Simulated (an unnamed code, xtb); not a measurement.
Energy difference R1 + R2 → P1 + P2, each structure at its B3LYP-D3(BJ)/def2-SVP stationary point, reached from a drawn start (curvature not checked).
P1, C8H8 (SMILES C=Cc1ccccc1) (charge 0, multiplicity 1):
```xyz
16

C     -2.7678    -0.7475    -0.2880
C     -1.8997     0.2659    -0.1580
C     -0.4357     0.1794    -0.0302
C      0.2632    -1.0437    -0.0293
C      1.6503    -1.0746     0.0944
C      2.3769     0.1156     0.2204
C      1.7000     1.3370     0.2215
C      0.3098     1.3656     0.0974
H     -3.8403    -0.5590    -0.3752
H     -2.4513    -1.7937    -0.3127
H     -2.2976     1.2871    -0.1420
H     -0.2858    -1.9824    -0.1265
H      2.1722    -2.0347     0.0928
H      3.4648     0.0880     0.3172
H      2.2563     2.2725     0.3193
H     -0.2155     2.3246     0.0987
```
R1, C2H4 (SMILES C=C) (charge 0, multiplicity 1):
```xyz
6

C      0.00000     0.00000     0.66642
C      0.00000     0.00000    -0.66642
H      0.00000     0.93107     1.24200
H      0.00000    -0.93107     1.24200
H      0.00000     0.93107    -1.24200
H      0.00000    -0.93107    -1.24200
```
R2, C6H6 (SMILES c1ccccc1) (charge 0, multiplicity 1):
```xyz
12

C      0.000     1.398     0.000
C      1.211     0.699     0.000
C      1.211    -0.699     0.000
C      0.000    -1.398     0.000
C     -1.211    -0.699     0.000
C     -1.211     0.699     0.000
H      0.000     2.491     0.000
H      2.157     1.246     0.000
H      2.157    -1.246     0.000
H      0.000    -2.491     0.000
H     -2.157    -1.246     0.000
H     -2.157     1.246     0.000
```
P2, H2 (SMILES [H][H]) (charge 0, multiplicity 1):
```xyz
2

H      0.000     0.000     0.380
H      0.000     0.000    -0.380
```

P less R. No zero-point or thermal terms. One arrangement of each flexible species, with no search for the lowest.

The values were computed with the unnamed code (Gaussian basis) for Hartree–Fock, density functionals and correlated methods; xtb for the GFN methods. All values are computed, each at the level named.

Problem. One of these levels gives 3.51 kcal/mol for the reaction energy. Name it.
(A) GFN2-xTB
(B) SVWN5/def2-TZVPP
(C) HF/cc-pVQZ
(D) GFN1-xTB

Solution. B, SVWN5/def2-TZVPP. The others give 12.93 (GFN1-xTB), 5.81 (GFN2-xTB), 14.74 (HF/cc-pVQZ)

The unnamed code is an electronic-structure program.
